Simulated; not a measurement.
`S[SiH2][GeH3]` + CH₃OH → `CO[SiH2][GeH3]` + H₂S at 400 K and 1 bar (ligand exchange at the Si–S bond).

Computed with an electronic-structure code on PBE0-D4/def2-TZVP structures; ΔE is electronic, products minus reactants. CCSD(T)/CBS adds triple-zeta CCSD(T) − MP2 to the extrapolated MP2 energy (def2 sets, frozen cores). This one scheme is used for every species. For Ge outer-core shells are correlated without core-valence functions, which leaves a few kJ/mol of doubt a bond. Scalar relativity is left out up to krypton. One conformer a species, not always the lowest.

```csv
species,CCSD(T)/CBS energy (Eh),H − E (kJ/mol),S (J/(mol·K))
`S[SiH2][GeH3]`,-2766.59259,163.0,381.5
CH₃OH,-115.61712,151.2,252.6
`CO[SiH2][GeH3]`,-2483.24690,253.9,414.1
H₂S,-398.97279,53.4,215.9
```

H − E and S are ideal-gas, rigid-rotor, harmonic terms from PBE0-D4/def2-TZVP, for one conformer and one mirror image of each species. 1 Eh = 2625.50 kJ/mol, R = 8.31446 J/(mol·K).

Problem. By hand: ΔE, ΔH, ΔS and ΔG.

Solution. ΔE = (-2483.24690) + (-398.97279) − (-2766.59259) − (-115.61712) = -0.00998 Eh = -26.2 kJ/mol. Δ(H − E) = 253.9 + 53.4 − 163.0 − 151.2 = -6.9, so ΔH = -33.1 kJ/mol. ΔS = 414.1 + 215.9 − 381.5 − 252.6 = -4.1 J/(mol·K). ΔG = -33.1 − 400 × (-4.1)/1000 = -31.5 kJ/mol.

Problem. By hand: the equilibrium constant, and the temperature at which ΔG would vanish if ΔH and ΔS stayed fixed.

Solution. log₁₀ K = −ΔG/(RT ln 10) = 4.1. ΔG = 0 at ΔH/ΔS = 8073 K, far beyond where these terms or the molecules hold.

The number of gas molecules stays the same, so ΔS is small and ΔH decides. A doubt of 5 kJ/mol in ΔE shifts log₁₀ K by 0.7 here. Other conformers and mirror images would add mixing entropy, several J/(mol·K) or more a flexible species. Modes under 60 cm⁻¹, often nearly free rotors, make the harmonic entropy too high. These are equilibria of isolated gas molecules and say nothing of rates. Largest T1 diagnostic: 0.012 (customary marks: 0.02 for closed shells, 0.045 for open ones).

Wall-clock times of runs on species here (3 to 12 atoms): PBE0-D4/def2-TZVP relaxation (4 runs), 0.6 to 76 s each; PBE0-D4/def2-TZVP vibrational analysis (4 runs), 2.9 s to 4.4 min each. They ran on 2 to 4 threads of Arm Neoverse N1 or Arm Neoverse V1 (where recorded). Some hosts were shared, so the times are rough. The program was a development build.
